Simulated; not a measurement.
A short molecular-dynamics run on `C/C=C/C(=O)OC`.

```yaml
crystal:
  periodic: [false, false, false]
  atoms:
    - {symbol: C, position_ang: [-2.708134, 0.668589, 1.083708]}
    - {symbol: C, position_ang: [-1.371146, 0.794986, 0.454815]}
    - {symbol: C, position_ang: [-0.511464, -0.202798, 0.271971]}
    - {symbol: C, position_ang: [0.793016, 0.039515, -0.365790]}
    - {symbol: O, position_ang: [1.201000, 1.099495, -0.768131]}
    - {symbol: O, position_ang: [1.499676, -1.099953, -0.449801]}
    - {symbol: C, position_ang: [2.780122, -0.971711, -1.053615]}
    - {symbol: H, position_ang: [-2.782211, 1.318350, 1.961579]}
    - {symbol: H, position_ang: [-3.490226, 0.997225, 0.391869]}
    - {symbol: H, position_ang: [-2.921804, -0.356380, 1.389795]}
    - {symbol: H, position_ang: [-1.064839, 1.781953, 0.114132]}
    - {symbol: H, position_ang: [-0.732696, -1.218764, 0.580334]}
    - {symbol: H, position_ang: [3.404470, -0.277314, -0.489171]}
    - {symbol: H, position_ang: [3.215833, -1.968505, -1.044610]}
    - {symbol: H, position_ang: [2.688392, -0.604690, -2.077082]}
basis:
  gaussian: {orbitals: def2-SVP}
hamiltonian: {xc: {name: PBE}, dispersion: d3bj}
md: {timestep: 0.5 fs, n_steps: 20, ensemble: nvt_langevin, temperature: 1500, initial_velocities: maxwell_boltzmann, friction: 0.01, seed: 871}
```

```sh
$ dft run in.yaml --threads 2 --pin off --events-out ev --progress --plain --max-ram 32768MiB --backend cpu
```

| step | time (fs) | potential energy (eV) | kinetic (eV) | T (K) | conserved (eV) |
| --- | --- | --- | --- | --- | --- |
| 0 | 0.0 | -9391.3497 | 2.7145 | 1400 | – |
| 1 | 0.5 | -9391.2864 | 2.7493 | 1418 | – |
| 2 | 1.0 | -9391.1209 | 2.5178 | 1299 | – |
| 3 | 1.5 | -9390.8856 | 2.3587 | 1217 | – |
| 4 | 2.0 | -9390.6190 | 2.1471 | 1107 | – |
| 5 | 2.5 | -9390.3445 | 1.9200 | 990 | – |
| 6 | 3.0 | -9390.0854 | 1.8135 | 935 | – |
| 7 | 3.5 | -9389.8693 | 1.4831 | 765 | – |
| 8 | 4.0 | -9389.7047 | 1.3517 | 697 | – |
| 9 | 4.5 | -9389.5947 | 1.2930 | 667 | – |
| 10 | 5.0 | -9389.5333 | 1.2743 | 657 | – |
| 11 | 5.5 | -9389.5129 | 1.2278 | 633 | – |
| 12 | 6.0 | -9389.5441 | 1.3038 | 672 | – |
| 13 | 6.5 | -9389.6148 | 1.4379 | 742 | – |
| 14 | 7.0 | -9389.6820 | 1.5448 | 797 | – |
| 15 | 7.5 | -9389.7093 | 1.5701 | 810 | – |
| 16 | 8.0 | -9389.6947 | 1.5748 | 812 | – |
| 17 | 8.5 | -9389.6583 | 1.4553 | 751 | – |
| 18 | 9.0 | -9389.6225 | 1.4877 | 767 | – |
| 19 | 9.5 | -9389.6406 | 1.4828 | 765 | – |
| 20 | 10.0 | -9389.7586 | 1.6350 | 843 | – |

Velocities are drawn at the set temperature; a run this short doesn't reach equilibrium.

Frames (Å, forces in eV/Å):

```xyz
15
time=0.0 fs
C    -2.708    0.669    1.084    0.267    0.015   -0.124
C    -1.371    0.795    0.455   -0.712    0.328    0.254
C    -0.511   -0.203    0.272    0.546   -0.358   -0.172
C     0.793    0.040   -0.366   -0.512   -0.525    0.336
O     1.201    1.099   -0.768    0.484    1.327   -0.490
O     1.500   -1.100   -0.450    0.142   -0.729    0.087
C     2.780   -0.972   -1.054   -0.292   -0.132    0.159
H    -2.782    1.318    1.962   -0.081    0.335    0.442
H    -3.490    0.997    0.392   -0.425    0.179   -0.319
H    -2.922   -0.356    1.390   -0.135   -0.519    0.167
H    -1.065    1.782    0.114    0.195    0.543   -0.200
H    -0.733   -1.219    0.580   -0.125   -0.575    0.174
H     3.404   -0.277   -0.489    0.373    0.400    0.263
H     3.216   -1.969   -1.045    0.273   -0.521   -0.016
H     2.688   -0.605   -2.077    0.001    0.230   -0.562
15
time=0.5 fs
C    -2.698    0.676    1.086   -0.186    0.208   -0.233
C    -1.382    0.790    0.458    0.539    1.492   -0.412
C    -0.511   -0.202    0.268    0.296   -0.564    0.108
C     0.798    0.045   -0.366   -1.022   -1.563    0.680
O     1.195    1.097   -0.764    0.904    2.160   -0.836
O     1.501   -1.104   -0.450    0.078   -0.568    0.146
C     2.777   -0.978   -1.058   -0.440   -0.181    0.259
H    -2.768    1.325    1.963   -0.128    0.371    0.450
H    -3.454    1.019    0.365   -0.457    0.095   -0.089
H    -2.906   -0.344    1.380   -0.318   -0.792    0.263
H    -1.070    1.816    0.104   -0.129   -0.653    0.169
H    -0.735   -1.221    0.610    0.019   -0.195   -0.027
H     3.406   -0.296   -0.504    0.554    0.707    0.495
H     3.227   -1.960   -1.044    0.289   -0.806   -0.077
H     2.678   -0.604   -2.068    0.001    0.290   -0.898
15
time=1.0 fs
C    -2.687    0.684    1.087   -0.786    0.432   -0.282
C    -1.394    0.784    0.460    1.803    2.367   -1.024
C    -0.510   -0.202    0.263    0.002   -0.783    0.423
C     0.803    0.050   -0.366   -1.525   -2.600    1.033
O     1.190    1.095   -0.760    1.325    3.022   -1.192
O     1.502   -1.108   -0.450    0.046   -0.422    0.186
C     2.774   -0.983   -1.062   -0.543   -0.319    0.298
H    -2.755    1.333    1.966   -0.161    0.357    0.401
H    -3.421    1.042    0.338   -0.443   -0.018    0.189
H    -2.892   -0.333    1.370   -0.488   -1.017    0.347
H    -1.076    1.850    0.095   -0.365   -1.583    0.442
H    -0.737   -1.224    0.640    0.160    0.209   -0.254
H     3.408   -0.312   -0.519    0.727    0.995    0.716
H     3.240   -1.955   -1.043    0.253   -0.960   -0.135
H     2.669   -0.603   -2.063   -0.004    0.322   -1.148
15
time=1.5 fs
C    -2.677    0.691    1.089   -1.446    0.677   -0.272
C    -1.405    0.778    0.462    2.973    3.031   -1.559
C    -0.510   -0.202    0.258   -0.257   -0.948    0.728
C     0.809    0.055   -0.366   -2.016   -3.542    1.371
O     1.184    1.093   -0.757    1.721    3.827   -1.530
O     1.503   -1.112   -0.449    0.065   -0.299    0.194
C     2.771   -0.989   -1.066   -0.569   -0.471    0.218
H    -2.742    1.341    1.971   -0.186    0.298    0.289
H    -3.389    1.065    0.312   -0.405   -0.144    0.499
H    -2.880   -0.324    1.359   -0.643   -1.198    0.417
H    -1.082    1.883    0.088   -0.517   -2.275    0.628
H    -0.738   -1.225    0.669    0.277    0.518   -0.472
H     3.411   -0.326   -0.535    0.855    1.218    0.895
H     3.254   -1.953   -1.044    0.162   -0.983   -0.183
H     2.664   -0.601   -2.062   -0.013    0.290   -1.223
15
time=2.0 fs
C    -2.668    0.698    1.090   -2.149    0.802   -0.213
C    -1.414    0.772    0.464    4.076    3.489   -2.027
C    -0.508   -0.202    0.253   -0.498   -1.066    1.024
C     0.815    0.058   -0.366   -2.476   -4.332    1.667
O     1.179    1.093   -0.753    2.067    4.511   -1.823
O     1.504   -1.116   -0.448    0.109   -0.203    0.180
C     2.767   -0.995   -1.070   -0.435   -0.508    0.106
H    -2.730    1.348    1.976   -0.209    0.237    0.165
H    -3.357    1.088    0.284   -0.370   -0.285    0.831
H    -2.868   -0.319    1.351   -0.771   -1.236    0.443
H    -1.089    1.912    0.083   -0.595   -2.748    0.734
H    -0.739   -1.225    0.697    0.377    0.759   -0.678
H     3.417   -0.337   -0.546    0.859    1.303    0.951
H     3.268   -1.954   -1.045    0.030   -0.934   -0.223
H     2.660   -0.600   -2.066   -0.015    0.211   -1.136
15
time=2.5 fs
C    -2.658    0.705    1.091   -2.869    0.845   -0.173
C    -1.422    0.767    0.466    5.132    3.780   -2.434
C    -0.507   -0.202    0.248   -0.719   -1.164    1.299
C     0.820    0.060   -0.366   -2.876   -4.908    1.895
O     1.174    1.093   -0.750    2.345    5.027   -2.053
O     1.505   -1.119   -0.446    0.159   -0.142    0.163
C     2.763   -1.002   -1.074   -0.155   -0.364    0.016
H    -2.720    1.356    1.980   -0.227    0.199    0.080
H    -3.327    1.111    0.256   -0.336   -0.442    1.169
H    -2.854   -0.316    1.343   -0.887   -1.199    0.451
H    -1.095    1.936    0.082   -0.626   -3.049    0.777
H    -0.738   -1.224    0.722    0.450    0.960   -0.865
H     3.425   -0.346   -0.554    0.720    1.242    0.880
H     3.282   -1.955   -1.044   -0.108   -0.876   -0.267
H     2.656   -0.598   -2.073   -0.001    0.090   -0.939
15
time=3.0 fs
C    -2.649    0.712    1.091   -3.593    0.860   -0.134
C    -1.430    0.762    0.466    6.154    3.957   -2.808
C    -0.507   -0.203    0.243   -0.863   -1.215    1.519
C     0.826    0.061   -0.365   -3.222   -5.249    2.054
O     1.169    1.094   -0.748    2.544    5.328   -2.204
O     1.506   -1.122   -0.444    0.221   -0.088    0.148
C     2.759   -1.010   -1.078    0.265   -0.067   -0.071
H    -2.711    1.363    1.980   -0.240    0.196    0.062
H    -3.299    1.132    0.231   -0.331   -0.581    1.452
H    -2.840   -0.312    1.333   -1.003   -1.187    0.478
H    -1.102    1.952    0.083   -0.619   -3.218    0.770
H    -0.735   -1.223    0.744    0.485    1.090   -1.015
H     3.437   -0.351   -0.560    0.437    1.036    0.705
H     3.296   -1.958   -1.042   -0.262   -0.780   -0.315
H     2.651   -0.594   -2.082    0.027   -0.082   -0.640
15
time=3.5 fs
C    -2.639    0.719    1.092   -4.301    0.776   -0.024
C    -1.437    0.759    0.466    7.111    4.031   -3.165
C    -0.507   -0.203    0.239   -0.927   -1.221    1.683
C     0.831    0.061   -0.364   -3.499   -5.344    2.127
O     1.165    1.096   -0.747    2.659    5.395   -2.269
O     1.507   -1.126   -0.442    0.288   -0.038    0.128
C     2.754   -1.019   -1.081    0.780    0.321   -0.153
H    -2.703    1.371    1.978   -0.248    0.206    0.089
H    -3.272    1.151    0.212   -0.373   -0.682    1.641
H    -2.827   -0.310    1.324   -1.096   -1.122    0.505
H    -1.112    1.959    0.086   -0.571   -3.277    0.731
H    -0.728   -1.220    0.762    0.481    1.155   -1.121
H     3.451   -0.352   -0.563    0.061    0.733    0.455
H     3.309   -1.963   -1.039   -0.426   -0.657   -0.356
H     2.645   -0.589   -2.093    0.061   -0.277   -0.272
15
time=4.0 fs
C    -2.630    0.725    1.093   -4.938    0.525    0.100
C    -1.443    0.757    0.464    7.952    4.007   -3.471
C    -0.507   -0.204    0.235   -0.972   -1.152    1.794
C     0.836    0.061   -0.363   -3.674   -5.191    2.099
O     1.161    1.099   -0.746    2.694    5.225   -2.243
O     1.507   -1.129   -0.440    0.369    0.004    0.099
C     2.750   -1.027   -1.084    1.268    0.637   -0.236
H    -2.694    1.379    1.973   -0.262    0.257    0.177
H    -3.246    1.168    0.197   -0.448   -0.760    1.773
H    -2.817   -0.311    1.318   -1.145   -0.931    0.499
H    -1.125    1.958    0.090   -0.491   -3.256    0.666
H    -0.720   -1.214    0.776    0.450    1.136   -1.173
H     3.464   -0.352   -0.564   -0.290    0.440    0.218
H     3.322   -1.970   -1.037   -0.609   -0.476   -0.389
H     2.640   -0.586   -2.105    0.098   -0.465    0.086
15
time=4.5 fs
C    -2.621    0.731    1.094   -5.451    0.076    0.192
C    -1.447    0.756    0.462    8.642    3.904   -3.707
C    -0.506   -0.204    0.231   -0.998   -1.012    1.841
C     0.840    0.059   -0.361   -3.759   -4.829    1.987
O     1.157    1.102   -0.746    2.662    4.856   -2.141
O     1.506   -1.133   -0.437    0.474    0.042    0.054
C     2.747   -1.036   -1.087    1.677    0.853   -0.311
H    -2.681    1.385    1.966   -0.290    0.379    0.368
H    -3.221    1.183    0.188   -0.573   -0.801    1.827
H    -2.809   -0.315    1.314   -1.161   -0.637    0.473
H    -1.140    1.949    0.098   -0.374   -3.155    0.568
H    -0.712   -1.205    0.784    0.402    1.030   -1.166
H     3.475   -0.352   -0.566   -0.584    0.184    0.019
H     3.334   -1.980   -1.037   -0.796   -0.261   -0.412
H     2.634   -0.585   -2.118    0.130   -0.627    0.408
15
time=5.0 fs
C    -2.613    0.736    1.095   -5.787   -0.461    0.245
C    -1.450    0.756    0.458    9.133    3.716   -3.836
C    -0.507   -0.205    0.228   -0.930   -0.800    1.800
C     0.843    0.056   -0.359   -3.806   -4.363    1.828
O     1.154    1.106   -0.745    2.593    4.369   -1.992
O     1.506   -1.137   -0.435    0.556    0.097    0.012
C     2.745   -1.044   -1.090    1.982    1.040   -0.386
H    -2.667    1.391    1.956   -0.324    0.547    0.636
H    -3.194    1.196    0.186   -0.761   -0.793    1.784
H    -2.802   -0.319    1.311   -1.160   -0.327    0.451
H    -1.156    1.935    0.107   -0.232   -2.968    0.437
H    -0.703   -1.193    0.789    0.323    0.830   -1.095
H     3.485   -0.352   -0.567   -0.820   -0.036   -0.151
H     3.339   -1.992   -1.036   -0.928   -0.083   -0.431
H     2.629   -0.586   -2.130    0.162   -0.768    0.698
15
time=5.5 fs
C    -2.606    0.741    1.098   -5.955   -1.026    0.251
C    -1.451    0.757    0.454    9.378    3.440   -3.831
C    -0.508   -0.207    0.225   -0.778   -0.491    1.672
C     0.846    0.054   -0.357   -3.795   -3.801    1.607
O     1.151    1.111   -0.745    2.484    3.755   -1.791
O     1.506   -1.142   -0.433    0.605    0.178   -0.012
C     2.743   -1.053   -1.092    2.187    1.206   -0.454
H    -2.653    1.397    1.947   -0.353    0.723    0.913
H    -3.169    1.205    0.186   -0.972   -0.745    1.688
H    -2.799   -0.324    1.307   -1.137   -0.021    0.436
H    -1.173    1.916    0.116   -0.063   -2.686    0.273
H    -0.692   -1.178    0.791    0.215    0.516   -0.953
H     3.492   -0.352   -0.567   -0.998   -0.220   -0.283
H     3.342   -2.004   -1.036   -1.016    0.054   -0.442
H     2.624   -0.588   -2.140    0.198   -0.882    0.927
15
time=6.0 fs
C    -2.601    0.746    1.100   -5.926   -1.489    0.316
C    -1.450    0.759    0.448    9.295    3.047   -3.644
C    -0.510   -0.208    0.222   -0.540   -0.140    1.467
C     0.848    0.051   -0.354   -3.704   -3.071    1.309
O     1.149    1.117   -0.745    2.320    2.962   -1.520
O     1.507   -1.147   -0.431    0.634    0.264   -0.030
C     2.743   -1.061   -1.093    2.345    1.305   -0.490
H    -2.641    1.405    1.941   -0.369    0.795    1.049
H    -3.147    1.208    0.189   -1.189   -0.655    1.545
H    -2.798   -0.328    1.303   -1.103    0.245    0.439
H    -1.189    1.891    0.127    0.152   -2.244    0.055
H    -0.681   -1.160    0.793    0.091    0.117   -0.752
H     3.499   -0.352   -0.569   -1.129   -0.381   -0.377
H     3.344   -2.017   -1.038   -1.093    0.200   -0.437
H     2.620   -0.592   -2.146    0.216   -0.954    1.069
15
time=6.5 fs
C    -2.596    0.750    1.102   -5.671   -1.765    0.493
C    -1.447    0.762    0.441    8.877    2.432   -3.250
C    -0.511   -0.209    0.221   -0.244    0.203    1.209
C     0.850    0.046   -0.350   -3.542   -2.207    0.949
O     1.148    1.124   -0.745    2.112    2.035   -1.197
O     1.508   -1.152   -0.428    0.631    0.349   -0.033
C     2.743   -1.069   -1.094    2.476    1.310   -0.486
H    -2.630    1.418    1.940   -0.364    0.715    1.006
H    -3.128    1.210    0.197   -1.426   -0.531    1.331
H    -2.799   -0.331    1.299   -1.061    0.459    0.455
H    -1.205    1.861    0.137    0.412   -1.555   -0.228
H    -0.669   -1.142    0.795   -0.041   -0.319   -0.510
H     3.503   -0.353   -0.572   -1.215   -0.509   -0.440
H     3.345   -2.032   -1.042   -1.169    0.365   -0.422
H     2.615   -0.599   -2.149    0.226   -0.982    1.125
15
time=7.0 fs
C    -2.593    0.754    1.105   -5.231   -1.935    0.696
C    -1.443    0.765    0.433    8.146    1.505   -2.644
C    -0.514   -0.210    0.221    0.097    0.521    0.918
C     0.852    0.041   -0.345   -3.323   -1.258    0.536
O     1.148    1.130   -0.745    1.873    1.026   -0.835
O     1.510   -1.157   -0.426    0.594    0.431   -0.017
C     2.743   -1.076   -1.096    2.537    1.296   -0.468
H    -2.621    1.434    1.940   -0.342    0.548    0.873
H    -3.112    1.212    0.209   -1.672   -0.389    1.063
H    -2.803   -0.332    1.295   -1.013    0.644    0.479
H    -1.221    1.826    0.146    0.740   -0.538   -0.601
H    -0.657   -1.126    0.795   -0.179   -0.756   -0.244
H     3.506   -0.355   -0.574   -1.261   -0.588   -0.484
H     3.344   -2.044   -1.048   -1.204    0.461   -0.396
H     2.610   -0.608   -2.150    0.238   -0.968    1.126
15
time=7.5 fs
C    -2.590    0.757    1.109   -4.653   -1.981    0.910
C    -1.437    0.769    0.424    7.157    0.272   -1.849
C    -0.516   -0.210    0.220    0.493    0.789    0.605
C     0.853    0.035   -0.341   -3.089   -0.326    0.112
O     1.148    1.137   -0.746    1.633    0.036   -0.473
O     1.512   -1.162   -0.424    0.545    0.515    0.007
C     2.744   -1.083   -1.097    2.500    1.277   -0.419
H    -2.614    1.453    1.943   -0.304    0.311    0.672
H    -3.098    1.214    0.224   -1.922   -0.231    0.750
H    -2.807   -0.332    1.291   -0.966    0.768    0.515
H    -1.236    1.792    0.154    1.118    0.800   -1.053
H    -0.644   -1.113    0.794   -0.316   -1.166    0.028
H     3.508   -0.361   -0.577   -1.263   -0.613   -0.500
H     3.340   -2.053   -1.054   -1.178    0.463   -0.366
H     2.606   -0.620   -2.150    0.244   -0.912    1.062
15
time=8.0 fs
C    -2.588    0.760    1.114   -3.960   -1.917    1.106
C    -1.429    0.773    0.415    5.989   -1.183   -0.936
C    -0.519   -0.210    0.219    0.896    0.877    0.360
C     0.853    0.029   -0.336   -2.838    0.518   -0.291
O     1.149    1.144   -0.746    1.414   -0.876   -0.140
O     1.513   -1.167   -0.422    0.487    0.611    0.027
C     2.746   -1.089   -1.099    2.378    1.198   -0.291
H    -2.608    1.472    1.947   -0.261    0.033    0.445
H    -3.087    1.217    0.243   -2.163   -0.052    0.401
H    -2.815   -0.329    1.288   -0.911    0.830    0.564
H    -1.248    1.761    0.159    1.492    2.356   -1.540
H    -0.630   -1.105    0.792   -0.433   -1.422    0.224
H     3.507   -0.369   -0.582   -1.203   -0.573   -0.473
H     3.334   -2.061   -1.060   -1.121    0.417   -0.344
H     2.602   -0.634   -2.145    0.235   -0.815    0.887
15
time=8.5 fs
C    -2.587    0.763    1.119   -3.206   -1.783    1.278
C    -1.420    0.776    0.407    4.695   -2.625    0.019
C    -0.521   -0.210    0.219    1.321    0.736    0.212
C     0.853    0.024   -0.333   -2.586    1.224   -0.645
O     1.150    1.151   -0.747    1.220   -1.664    0.149
O     1.515   -1.172   -0.419    0.424    0.711    0.041
C     2.748   -1.095   -1.102    2.184    1.058   -0.104
H    -2.603    1.491    1.953   -0.217   -0.263    0.205
H    -3.084    1.219    0.264   -2.369    0.140    0.043
H    -2.825   -0.325    1.284   -0.845    0.851    0.614
H    -1.256    1.735    0.158    1.814    3.926   -2.014
H    -0.616   -1.104    0.792   -0.523   -1.487    0.311
H     3.504   -0.380   -0.589   -1.079   -0.469   -0.396
H     3.326   -2.067   -1.066   -1.032    0.317   -0.318
H     2.599   -0.649   -2.138    0.200   -0.671    0.605
15
time=9.0 fs
C    -2.587    0.765    1.124   -2.418   -1.667    1.432
C    -1.410    0.778    0.398    3.378   -3.738    0.908
C    -0.524   -0.210    0.219    1.771    0.428    0.138
C     0.853    0.020   -0.329   -2.339    1.798   -0.954
O     1.151    1.157   -0.747    1.046   -2.329    0.396
O     1.517   -1.176   -0.417    0.356    0.802    0.055
C     2.749   -1.101   -1.104    1.920    0.936    0.110
H    -2.597    1.508    1.959   -0.172   -0.535   -0.001
H    -3.085    1.222    0.287   -2.557    0.348   -0.339
H    -2.839   -0.320    1.282   -0.762    0.869    0.652
H    -1.261    1.717    0.154    2.033    5.192   -2.395
H    -0.603   -1.107    0.792   -0.597   -1.414    0.313
H     3.500   -0.394   -0.597   -0.914   -0.318   -0.291
H     3.314   -2.071   -1.074   -0.896    0.125   -0.285
H     2.596   -0.666   -2.129    0.150   -0.498    0.261
15
time=9.5 fs
C    -2.587    0.768    1.128   -1.681   -1.545    1.457
C    -1.399    0.779    0.389    2.159   -4.114    1.584
C    -0.526   -0.211    0.219    2.200   -0.068    0.168
C     0.853    0.016   -0.326   -2.073    2.272   -1.231
O     1.153    1.162   -0.747    0.891   -2.903    0.610
O     1.518   -1.180   -0.415    0.267    0.886    0.069
C     2.750   -1.107   -1.107    1.580    0.874    0.319
H    -2.590    1.524    1.963   -0.138   -0.748   -0.135
H    -3.093    1.224    0.310   -2.667    0.522   -0.647
H    -2.854   -0.314    1.283   -0.665    0.870    0.684
H    -1.261    1.711    0.145    2.096    5.735   -2.573
H    -0.592   -1.116    0.793   -0.649   -1.171    0.211
H     3.493   -0.409   -0.604   -0.705   -0.139   -0.175
H     3.301   -2.073   -1.081   -0.715   -0.149   -0.254
H     2.594   -0.683   -2.121    0.100   -0.323   -0.088
15
time=10.0 fs
C    -2.588    0.771    1.133   -1.092   -1.282    1.301
C    -1.388    0.779    0.380    1.094   -3.292    1.910
C    -0.528   -0.211    0.219    2.655   -0.740    0.254
C     0.852    0.011   -0.323   -1.819    2.687   -1.477
O     1.154    1.167   -0.747    0.752   -3.423    0.801
O     1.520   -1.184   -0.412    0.170    0.974    0.078
C     2.752   -1.114   -1.109    1.164    0.835    0.504
H    -2.583    1.538    1.968   -0.109   -0.923   -0.239
H    -3.109    1.228    0.331   -2.630    0.612   -0.784
H    -2.872   -0.303    1.284   -0.576    0.776    0.730
H    -1.257    1.719    0.130    1.970    5.166   -2.438
H    -0.584   -1.127    0.795   -0.680   -0.835    0.051
H     3.485   -0.424   -0.611   -0.447    0.081   -0.034
H     3.288   -2.074   -1.088   -0.499   -0.486   -0.222
H     2.591   -0.700   -2.114    0.045   -0.150   -0.435
```

Hardware: 2 threads of an AMD EPYC 7R13 on a shared host. Wall time 73 s, peak host memory 0.64 GiB.
